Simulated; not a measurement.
The same path of H$_{2}$LiSeSi (5 atoms, charge 0, multiplicity 2) was run twice with different band settings.

Theory: UKS PBE-D4/def2-SVP.

Relaxed end points:

```xyz
5
Properties=species:S:1:pos:R:3
Li -1.017 -1.190 0.823
Se 1.281 -0.820 1.079
Si 0.438 0.280 -0.681
H -1.106 -0.066 -0.650
H 0.403 1.796 -0.570
```

```xyz
5
Properties=species:S:1:pos:R:3
Li -0.895 -0.967 1.764
Se 1.257 -0.948 0.859
Si -0.106 0.300 -0.391
H -0.405 -0.176 -1.795
H 0.149 1.790 -0.437
```

Common settings: movable images 5; climbing image yes; spring 5.0 eV/Å²; start path IDPP; force threshold 0.05 eV/Å; iteration limit 60; end points relaxed.

| run | optimiser | largest step |
| --- | --- | --- |
| 1 | quadratic models (default) | default |
| 2 | lbfgs | 0.02 Å |

(1) What does each run give, and how far can it be trusted?

## Answers

(1) Run 1: converged after 7 iterations, highest image 0.303 eV above the first end. A vibrational analysis at the climbing image gives one clearly imaginary mode, 469i cm⁻¹: a first-order saddle point.
Run 2: converged after 38 iterations, highest image 0.304 eV above the first end. Another band between the same ends (5 images) ends at a top of the same energy, where a vibrational analysis finds 1 clearly imaginary mode.

Wall times: PBE-D4/def2-SVP vibrational analysis, 59 s; PBE-D4/def2-SVP relaxation (2 runs, 5 atoms), 51 to 83 s each; PBE-D4/def2-SVP path search (2 runs, 5 atoms), 2.1 to 9.8 min each. They ran on one thread of Arm Neoverse V1. Each time covers all that its run computed. The hosts were shared, so the times are rough. The program was a development build.
